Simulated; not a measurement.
All-electron atom: Os III in [Kr] 4d10 4f14 5s2 5p5 5d6 6d1 (not the ground configuration). Calculated with a radial shooting solver on a logarithmic mesh with Libxc functionals: scalar-relativistic Kohn-Sham, SCAN, spin-polarised, spherical densities, finite nucleus; open shells are filled with parallel spins first (spin-orbit coupling, left out, can overturn this in heavy ions); meta-GGA in the generalised Kohn-Sham scheme; Fermi nuclear charge, rms radius 5.4126 fm.

Normalised radial functions P(r) = r R(r), r in bohr:

r,5p up,4f up,5d up
0.001068,0.0022,0.0000,0.0000
0.001459,0.0037,0.0000,0.0000
0.002009,0.0063,0.0000,0.0000
0.002767,0.0107,0.0000,0.0001
0.00381,0.0180,0.0000,0.0002
0.005247,0.0301,0.0000,0.0006
0.007168,0.0489,0.0000,0.0013
0.009872,0.0786,0.0001,0.0031
0.01359,0.1214,0.0003,0.0070
0.01872,0.1770,0.0010,0.0155
0.02558,0.2348,0.0030,0.0324
0.03522,0.2721,0.0090,0.0649
0.04851,0.2421,0.0254,0.1194
0.0668,0.0971,0.0670,0.1946
0.09199,-0.1540,0.1614,0.2651
0.1257,-0.3644,0.3406,0.2686
0.1731,-0.3054,0.6360,0.1309
0.2383,0.1186,1.0043,-0.1487
0.3282,0.5401,1.3009,-0.3939
0.4484,0.4107,1.3538,-0.3526
0.6175,-0.3066,1.1217,0.0458
0.8504,-0.9686,0.7371,0.5616
1.171,-1.0428,0.3746,0.8695
1.613,-0.6398,0.1430,0.8115
2.203,-0.2367,0.0379,0.5302
3.034,-0.0457,0.0057,0.2299
4.178,-0.0040,0.0004,0.0617
5.754,-0.0001,0.0000,0.0088
7.861,0.0000,0.0000,0.0005
10.83,0.0000,0.0000,0.0000
14.91,0.0000,0.0000,0.0000

5p up: eigenvalue -80.174 eV, 3 radial nodes at r = 0.0764, 0.221, 0.548 bohr, <r> = 1.16 bohr, 90 % of the charge inside 1.67 bohr. 4f up: eigenvalue -80.119 eV, 0 radial nodes, <r> = 0.557 bohr, 90 % of the charge inside 0.909 bohr. 5d up: eigenvalue -31.826 eV, 2 radial nodes at r = 0.204, 0.600 bohr, <r> = 1.57 bohr, 90 % of the charge inside 2.37 bohr.

Timing: the calculation behind this took 0.28 s on one thread (processor not recorded).
